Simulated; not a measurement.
Values are calculated unless marked as measured or tabulated.
Q: Species: Ac LXIX. Configuration: [Ar] 3d3. Code: a radial shooting solver on a logarithmic mesh with Libxc functionals. Model: scalar-relativistic Kohn-Sham, PBEsol, spin-polarised, spherical densities, finite nucleus; open shells are filled with parallel spins first (spin-orbit coupling, left out, can overturn this in heavy ions); Fermi nuclear charge, rms radius 5.6697 fm. Some entries of the table are withheld. Estimate them.

orbital  occ.  eigenvalue (hartree)  <r^2> (bohr^2)  <r> (bohr)
1s up       1             -4125.673       0.0002874     0.01433
1s down     1             -4125.659       0.0002873     0.01433
2s up       1             -916.4160        0.004260     0.05989
2s down     1             -915.6974        0.004256     0.05986
2p up       3             -801.1625        0.003729     0.05522
2p down     3             -800.5554        0.003723     0.05518
3s up       1             -351.2615         0.02507      0.1481
3s down     1             -350.3910         0.02512      0.1483
3p up       3                   (1)         0.02580      0.1493
3p down     3                   (2)         0.02586      0.1495
3d up       3             -292.5131         0.02055      0.1334
3d down     0             -291.4239         0.02062      0.1336
4s up       0             -181.8419             (3)      0.2825
4s down     0             -181.5260             (4)      0.2828
4p up       0             -168.7745         0.09542      0.2900
4p down     0             -168.4687         0.09569      0.2904

A: 
(1) 3p up eigenvalue (hartree): -318.1978
(2) 3p down eigenvalue (hartree): -317.3415
(3) 4s up <r^2> (bohr^2): 0.08988
(4) 4s down <r^2> (bohr^2): 0.09011

Cost: the run behind this took 0.12 s of wall time on one thread (processor not recorded).
